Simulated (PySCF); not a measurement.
GaN (SMILES [N]=[Ga]), triplet, at a GFN2-xTB geometry (such geometries of metal compounds can be far from the true shape). Base run: DF-CAMB3LYP/aug-cc-pVTZ run with PySCF.

Here is a job for PySCF.
```python
from pyscf import gto, scf, dft
import numpy

mol = gto.M(
    atom='''
Ga   -0.000000   -0.000000   -0.330326
N     0.000000    0.000000    1.462874
''',
    basis='aug-cc-pvtz',
    charge=0,
    spin=2,
    verbose=4,
)
print('smallest overlap eigenvalue', numpy.linalg.eigvalsh(mol.intor('int1e_ovlp'))[0])

mf = dft.UKS(mol)
mf.xc = 'camb3lyp'
mf = mf.density_fit(auxbasis='def2-universal-jkfit')
mf.kernel()
mf.analyze()
```

Variants of this job, named by their change (in the `remove_linear_dep_` rows, the trigger `lindep` is set to the same value as `threshold`):

| change | ΔE vs base (mEh) | basis functions | orbitals kept | dipole (D) | SCF cycles | outcome |
|---|---|---|---|---|---|---|
| base | 0.000 | 105 | 105 | 2.69 | 13 | converged |
| remove_linear_dep_ threshold = 1e-4 | 0.000 | 105 | 105 | 2.69 | 13 | converged |
| cart = on | -3.993 | 124 | 124 | 2.70 | 13 | converged |
| remove_linear_dep_ threshold = 1e-5 | 0.000 | 105 | 105 | 2.69 | 13 | converged |
| remove_linear_dep_ threshold = 1e-8 | 0.000 | 105 | 105 | 2.69 | 13 | converged |
| remove_linear_dep_ threshold = 1e-2 | - | 105 | - | - | 50 | not converged |
| remove_linear_dep_ threshold = 1e-6 | 0.000 | 105 | 105 | 2.69 | 13 | converged |
| remove_linear_dep_ threshold = 1e-3 | - | 105 | - | - | 50 | not converged |
| uncontracted = on (with basis='unc-aug-cc-pvtz') | -17.720 | 185 | 185 | 2.70 | 14 | converged |

Open shells are given as the SCF converged; they aren't shown to be the lowest states, and a large step between rows can be another state.
